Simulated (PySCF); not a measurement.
This PySCF input asks for the NMR shieldings of SMILES C[O][Ge]1([CH3])[O]CC[O]1, C4H10GeO3; the geometry comes from GFN2-xTB.

```python
import basis_set_exchange as bse
import numpy as np
from pyscf import gto, dft
from pyscf.prop import nmr

atoms = """
C     2.305020   -1.253184    0.111550
O     1.933588    0.077504   -0.205439
Ge    0.290431    0.658848   -0.413450
C     0.469084    2.580366   -0.838210
O    -0.699013   -0.299824   -1.580058
C    -1.649919   -1.094598   -0.915214
C    -1.919002   -0.504125    0.485519
O    -0.752093    0.121501    0.958361
H     1.793924   -1.606189    1.009904
H     2.082199   -1.929551   -0.716995
H     3.381359   -1.241220    0.289499
H    -0.169505    3.165124   -0.184414
H     0.180798    2.747297   -1.870205
H     1.504339    2.868245   -0.695637
H    -1.268478   -2.117777   -0.818022
H    -2.566162   -1.105389   -1.510735
H    -2.729442    0.230675    0.426658
H    -2.195887   -1.291385    1.190472
"""
names = dict.fromkeys(["C", "O", "Ge", "H"], "pcSseg-1")
basis = {el: gto.basis.parse(bse.get_basis(n, elements=[el], fmt="nwchem")) for el, n in names.items()}
mol = gto.M(atom=atoms, basis=basis, charge=0, verbose=0)
mf = dft.RKS(mol, xc="PBE0")
mf.grids.level = 2
mf.grids.alignment = dft.numint.BLKSIZE   # the property module wants whole blocks of grid points
mf.conv_tol = 1e-9
mf.kernel()

calc = nmr.RKS(mf)   # GIAO
C = mf.mo_coeff
Co = C[:, mf.mo_occ > 0]
resp = mf.gen_response(singlet=True, hermi=2)
def vind(x):   # induced exchange potential for any number of trial vectors
    d = np.einsum("pi,xij,qj->xpq", C, 2 * x.reshape(-1, C.shape[1], Co.shape[1]), Co, optimize=True)
    return np.einsum("xpq,pi,qj->xij", resp(d - d.transpose(0, 2, 1)), C, Co, optimize=True).ravel()
mo1, _ = nmr.rhf.solve_mo1(calc, with_cphf=vind)
sigma = calc.kernel(mo1)
for i, s in enumerate(sigma):   # ppm
    w = np.linalg.eigvalsh((s + s.T) / 2)
    print("%2d %-2s iso %8.1f  s11 %8.1f  s22 %8.1f  s33 %8.1f" % (i, mol.atom_pure_symbol(i), w.mean(), *w))
```

**Question.** Give the expected output.

**Answer.** 
```
 0 C  iso    131.0  s11    102.4  s22    104.6  s33    186.0
 1 O  iso    284.8  s11    238.7  s22    286.7  s33    329.1
 2 Ge iso   1248.1  s11   1205.3  s22   1225.9  s33   1313.2
 3 C  iso    185.5  s11    173.6  s22    181.2  s33    201.7
 4 O  iso    282.9  s11    213.5  s22    285.8  s33    349.3
 5 C  iso    118.5  s11     91.8  s22    105.3  s33    158.4
 6 C  iso    118.6  s11     88.9  s22    107.8  s33    159.1
 7 O  iso    288.7  s11    226.4  s22    290.5  s33    349.3
 8 H  iso     27.7  s11     22.6  s22     25.8  s33     34.6
 9 H  iso     27.8  s11     23.0  s22     25.4  s33     34.9
10 H  iso     27.7  s11     22.9  s22     25.1  s33     35.2
11 H  iso     31.0  s11     25.5  s22     28.5  s33     39.1
12 H  iso     30.9  s11     25.3  s22     28.5  s33     38.9
13 H  iso     31.0  s11     25.0  s22     28.9  s33     39.0
14 H  iso     27.7  s11     22.5  s22     25.3  s33     35.3
15 H  iso     27.6  s11     23.3  s22     25.4  s33     34.1
16 H  iso     27.8  s11     22.3  s22     25.4  s33     35.8
17 H  iso     27.5  s11     23.2  s22     25.4  s33     33.9
```

These numbers come from an equivalent density-fitted implementation of the same equations, which agrees with the script to about 0.01 ppm for H and up to a few tenths of a ppm for heavy atoms, so last digits may differ.

Relativistic effects, spin–orbit coupling among them, are left out; they matter for Ge and for the light atoms bonded to it.

Size and cost of the density-fitted run: 210 basis functions, 76 s wall time on 1 thread of an Arm Neoverse N1, shared host; peak memory 0.95 GiB.
